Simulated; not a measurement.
The numbers below are computed, except where a source is named.
Zr10+, 30 electrons, occupied as [Ar] 3d10 4s2 (the NIST ground configuration).

Level of theory: scalar-relativistic Kohn-Sham, r2SCAN, spin-polarised, spherical densities, finite nucleus; meta-GGA in the generalised Kohn-Sham scheme; Fermi nuclear charge, rms radius 4.2694 fm (a radial shooting solver on a logarithmic mesh with Libxc functionals).

Energy parts (eV):
part                       energy
total                  -97108.554
kinetic                 99878.632
electron-nucleus      -228327.190
Hartree                 34301.455
exchange-correlation    -2961.452

Orbitals (lengths in bohr, moments of r in powers of bohr; <r^-3> diverges for s and p1/2):
orbital  occ.  eigenvalue (eV)   <1/r>  <r^-3>      <r^4>      <r>
1s          2        -18052.58   41.25       -  8.889e-06  0.03707
2s          2        -2669.178   9.271       -   0.001669   0.1624
2p          6        -2398.031   9.018    2157   0.001200   0.1416
3s          2        -589.1433   3.165       -    0.08690   0.4550
3p          6        -499.5662   3.005   351.9    0.09663   0.4579
3d         10        -353.2195   2.772   46.12     0.1081   0.4446
4s          2        -206.6979   1.273       -      2.392    1.077
4p          0        -179.3036   1.189   70.41      3.038    1.138
5s          0         -96.3672  0.7402       -      25.19    1.931

The highest occupied level is 4s at -206.70 eV. Summed over all electrons, <r^2> = 7.123 bohr^2, which gives a Langevin (diamagnetic) susceptibility term of -5.64 x 10^-6 cm^3/mol.

Run time: the run behind this needed 0.21 s of wall time on one thread (processor not recorded).
